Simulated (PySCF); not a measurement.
Cartesian coordinates in Å; atom numbers follow the order of the lines, from 1:
```xyz
16

Al    0.6860   -0.0209    0.4765
C     0.4046   -0.0534    2.4058
H    -0.6616   -0.0024    2.6788
H     0.9133    0.7904    2.9019
H     0.8143   -0.9753    2.8529
C     2.4188   -0.0016   -0.4178
H     2.3320   -0.1242   -1.5095
H     3.0797   -0.8031   -0.0472
H     2.9458    0.9510   -0.2365
O    -0.6144    1.0861   -0.4402
C    -1.1679    0.0172   -0.8441
C    -2.3988    0.0404   -1.6806
O    -0.6332   -1.0734   -0.4737
H    -2.4391    0.9607   -2.2752
H    -3.2705    0.0260   -1.0077
H    -2.4437   -0.8515   -2.3171
```

PySCF 2.14 calculation with geometry: PBE0-D3(BJ)/def2-SVP and B3LYP/pcSseg-1 (pcSseg-2 on Al) with gauge-including orbitals; non-relativistic Hamiltonian, one computed conformer, one averaged value for each set of equivalent atoms, isolated molecule.

δ = σ(ref) − σ, references computed at the same level: 13C and 1H vs TMS; [Al(H2O)6]3+ for 27Al; 17O against H2O.

| atoms | nucleus | count | δ (ppm) |
| --- | --- | --- | --- |
| O10/O13 | 17O | 2 | 335.9 |
| Al1 | 27Al | 1 | 199.9 |
| C2/C6 | 13C | 2 | -13.2 |
| C11 | 13C | 1 | 198.1 |
| C12 | 13C | 1 | ? |
| H14/H15/H16 | 1H | 3 | ? |
| H3/H4/H5/H7/H8/H9 | 1H | 6 | -0.55 |

Estimate the values marked ?.

Answers


- C12: 21.8 ppm, carbon bonded to C, 3 H
- H14/H15/H16: 2.25 ppm, hydrogen on a carbon bonded to C

Shifts are as computed, not scaled to solution data. Of 1309 compounds with measured shifts, 239 miss one by over three times the rms of a fit or turn the order of signals round; such compounds aren't used in these exercises. Unscaled 17O shifts of doubly bonded oxygen tend to come out too high, by tens of ppm or more. Experimental scales use liquid or dissolved standards, which lie at an offset from isolated H2O (liquid H2O: subtract about 36 ppm).

Time and hardware: the B3LYP/pcSseg-1 Al:pcSseg-2 NMR shielding run behind this (16 atoms in its input) took 21 s of wall time on one thread of Intel Xeon Platinum 8488C, with a peak memory of 1.1 GiB. The host was shared, so the time is rough.
